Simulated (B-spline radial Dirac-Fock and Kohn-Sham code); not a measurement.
**2p3/2 emission of Md⁵⁺**

System: Md⁵⁺, 1s2 2s2 2p6 3s2 3p6 3d10 4s2 4p6 4d10 4f14 5s2 5p6 5d10 5f10 6s2 6p6.

Input file task.json (cfg lists n, l and occupation; rrms is the nuclear radius in fm):

```json
{"items": [{
  "Z": 101,
  "q": 5,
  "cfg": [[1, 0, 2], [2, 0, 2], [2, 1, 6], [3, 0, 2], [3, 1, 6], [3, 2, 10], [4, 0, 2], [4, 1, 6], [4, 2, 10], [4, 3, 14], [5, 0, 2], [5, 1, 6], [5, 2, 10], [5, 3, 10], [6, 0, 2], [6, 1, 6]],
  "A": 258,
  "rrms": 5.8921,
  "do": ["binding", "quiet", "decay"],
  "holes": ["K", "L1", "L2", "L3", "M1", "M2", "M3", "M4", "M5", "N1", "N2", "N3", "N4", "N5", "N6", "N7"]
}]}
```

Launch: `python xray_run.py task.json out`

The computed values come from a radial B-spline solver: independent-particle radiative and Coulomb Auger rates from relativistic LDA hole-state orbitals, with Dirac-Fock energies.

| line | multipole | energy (eV) | width (meV) | share (%) |
| --- | --- | --- | --- | --- |
| Lℓ | E1 | 13907.9 | 285 | 5.16 |
| L3-M2 | E2 | 14345.6 | 3.83 | 0.0692 |
| L3-M3 | E2 | 15791.9 | 3.55 | 0.0642 |
| Lα2 | E1 | 16463.0 | 414 | 7.49 |
| Lα1 | E1 | 16735.7 | 3630 | 65.6 |
| Lβ6 | E1 | 19324.7 | 74.2 | 1.34 |
| Lβ15 | E1 | 20245.1 | 86.1 | 1.56 |
| Lβ2 | E1 | 20315.3 | 800 | 14.5 |
| L3-N6 | E2 | 20736.8 | 1.57 | 0.0284 |
| L3-N7 | E2 | 20755.8 | 8.57 | 0.155 |
| Lβ7 | E1 | 20880.5 | 20.6 | 0.372 |
| L3-O4 | E1 | 21198.0 | 18.8 | 0.340 |
| Lβ5 | E1 | 21213.5 | 175 | 3.16 |
| L3-P1 | E1 | 21298.7 | 4.56 | 0.0825 |

The listed lines hold 99.9 % of the radiative rate. The radiative width is 5.53 eV in the length form and 5.61 eV in the velocity form; the two differ because the transition energies are not eigenvalue differences of the potential that gave the orbitals.
